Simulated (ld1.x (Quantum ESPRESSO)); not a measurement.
Logarithmic derivatives: Rb, TM

rubidium, norm-conserving Troullier–Martins (Kleinman–Bylander form), made with ld1.x (Quantum ESPRESSO) 7.5 (PW91, fully relativistic). Core [Ar] 3d10 4s2, reference 4p6 4d0 5s0.5 5p0 (charge +0.5). Waves: 4p (bound): rc 2.10 bohr; 4d (bound, empty): rc 4.15 bohr; 5s (bound): rc 3.90 bohr. Local part: the s channel. Core correction: a·sin(br)/r model core inside 1.75 bohr.

Open shells are filled in proportion to 2j + 1 (rel_dist='average').

The phase is arctan(r·u′/u) with u = r·R(r), unwrapped; energies in Ry, scanned from -3 to 5 Ry. A pole is an energy at which the radial function vanishes at the test radius. The pseudo phase is shifted by a multiple of π to meet the all-electron one at the reference energy, and phase errors are pseudo minus all-electron; the curves can meet again beyond the range given. Levels narrower than the energy grid can be missing from the lists of poles. n/a: not evaluated, since a narrow level or a reset projector energy made the automatic matching unsafe.

**Question.** For each channel, where are the poles, and over which energies does the pseudopotential scatter like the atom?

**Answer.**

| channel | radius (bohr) | reference energy (Ry) | poles, all-electron | poles, pseudo | unbroken range about the reference energy with phases within 0.05 rad | phase error 1 Ry above the reference energy (rad) |
| --- | --- | --- | --- | --- | --- | --- |
| s | 4.52 | -0.30 | 0.32, 3.14 | 0.29, 2.14, 4.52 | n/a | n/a |
| p1/2 | 4.52 | -1.42 | -1.40, 0.81, 3.76 | -1.40, 1.27 | below -0.4 | +0.051 |
| p3/2 | 4.52 | -1.35 | -1.34, 0.85, 3.82 | -1.34, 1.30 | below -0.4 | +0.065 |
| d3/2 | 4.52 | -0.12 | 0.15, 1.96 | 0.16, 2.58 | below 0.5 | +0.810 |
| d5/2 | 4.52 | -0.12 | 0.15, 1.97 | 0.17, 2.59 | below 0.5 | +0.780 |

Phases in the d3/2 channel:

| E (Ry) | all-electron | pseudo |
| --- | --- | --- |
| -3.00 | 1.440 | 1.440 |
| -2.76 | 1.434 | 1.434 |
| -2.52 | 1.427 | 1.428 |
| -2.28 | 1.420 | 1.420 |
| -2.04 | 1.410 | 1.411 |
| -1.80 | 1.399 | 1.399 |
| -1.56 | 1.385 | 1.386 |
| -1.32 | 1.367 | 1.367 |
| -1.08 | 1.342 | 1.343 |
| -0.84 | 1.304 | 1.306 |
| -0.60 | 1.237 | 1.239 |
| -0.36 | 1.065 | 1.068 |
| -0.12 | -0.271 | -0.271 |
| 0.12 | -1.533 | -1.521 |
| 0.36 | -1.757 | -1.726 |
| 0.60 | -1.998 | -1.892 |
| 0.84 | -2.853 | -2.229 |
| 1.08 | -4.192 | -3.377 |
| 1.32 | -4.500 | -4.238 |
| 1.56 | -4.615 | -4.475 |
| 1.80 | -4.680 | -4.576 |
| 2.04 | -4.728 | -4.635 |
| 2.28 | -4.771 | -4.675 |
| 2.52 | -4.820 | -4.706 |
| 2.76 | -4.889 | -4.732 |
| 3.00 | -5.023 | -4.757 |
| 3.24 | -5.502 | -4.783 |
| 3.48 | -7.109 | -4.813 |
| 3.72 | -7.565 | -4.852 |
| 3.96 | -7.693 | -4.909 |
| 4.20 | -7.755 | -5.013 |
| 4.44 | -7.793 | -5.278 |
| 4.68 | -7.821 | -6.325 |
| 4.92 | -7.843 | -7.328 |

The calculation behind this took 1.8 s of wall time on one thread (processor not recorded).
